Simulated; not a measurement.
Program: an electronic-structure code. Geometries: PBE0-D4/def2-TZVP. ΔE: electronic, gas phase. CBS: MP2 limit from def2 TZ/QZ plus the TZ coupled-cluster correction, frozen cores. For Br outer-core shells are correlated without core-valence functions, which leaves a few kJ/mol of doubt a bond. Scalar relativity is left out up to krypton. One conformer a species, not always the lowest.

Consider the formal exchange of groups at the Si–N bond: `CN[SiH](O)Br` + `C=NC(C)O` → `C=N[SiH](O)Br` + `CNC(C)O`.

`CN[SiH](O)Br`:

```xyz
11

C     0.022    1.184    0.978
N    -0.228   -0.224    0.732
Si    0.163   -1.025   -0.712
O    -0.587   -0.338   -1.994
Br    2.312   -0.893   -1.276
H     1.009    1.370    1.417
H    -0.027    1.733    0.036
H    -0.738    1.604    1.643
H    -0.237   -0.786    1.569
H    -0.162   -2.454   -0.512
H    -1.526   -0.173   -1.881
```

`C=NC(C)O`:

```xyz
12

C     1.288   -1.241   -0.836
N     0.821   -0.082   -0.703
C    -0.509    0.061   -0.152
C    -0.411    0.697    1.221
O    -1.281    0.829   -1.036
H     2.290   -1.373   -1.243
H     0.733   -2.149   -0.562
H    -1.025   -0.908   -0.083
H     0.129    1.645    1.155
H    -1.414    0.885    1.607
H     0.123    0.046    1.917
H    -0.746    1.591   -1.285
```

`C=N[SiH](O)Br`:

Z-matrix (Å, degrees):
```
Si
N 1 1.729
Br 1 2.217 2 105.5
O 1 1.626 2 109.7 3 120.4
H 1 1.478 2 115.0 3 -119.6
C 2 1.258 1 124.8 3 109.7
H 4 0.959 1 117.7 2 -51.0
H 6 1.096 2 120.2 1 179.2
H 6 1.101 2 124.3 1 -0.9
```

`CNC(C)O`:

```xyz
14

C     1.671   -0.004   -0.451
N     0.357   -0.508   -0.795
C    -0.756    0.230   -0.235
C    -0.745    0.187    1.279
O    -1.941   -0.309   -0.764
H     2.421   -0.517   -1.055
H     1.789    1.081   -0.610
H     1.899   -0.215    0.595
H     0.241   -0.501   -1.802
H    -0.763    1.283   -0.564
H    -1.660    0.645    1.656
H     0.105    0.730    1.696
H    -0.695   -0.850    1.624
H    -1.921   -1.253   -0.573
```

```csv
level,ΔE (eV)
CCSD/def2-TZVPP,0.28
HF/def2-QZVPP,0.25
```

What does CCSD(T)/CBS give? (Estimate.)

The program gave: +0.29 eV. The listed levels differ from it by -0.01, -0.04 eV.

Largest T1 diagnostic among the species: 0.011.

CCSD(T)/CBS has its own doubt, a few kJ/mol and more with outer-core shells, so smaller differences from it don't rank the levels.

Wall-clock times of runs on species here (9 to 14 atoms): PBE0-D4/def2-TZVPP single point (4 runs), 2 to 6.5 s each on 2 to 4 threads; PBE0-D4/def2-TZVP relaxation (4 runs), 20 to 66 s each on 2 to 4 threads, plus one NVIDIA H100 GPU for one of the runs; MP2/def2-QZVPP single point (4 runs), 5 to 27 s each on 2 to 4 threads, plus one NVIDIA H100 GPU for one of the runs; CCSD(T)/def2-TZVPP single point (4 runs), 3.6 s to 3.8 min each on 2 to 4 threads, plus one NVIDIA H100 GPU for one of the runs. They ran on various AMD EPYC and Arm Neoverse processors. The hosts and some GPUs were shared, and the program was a development build.
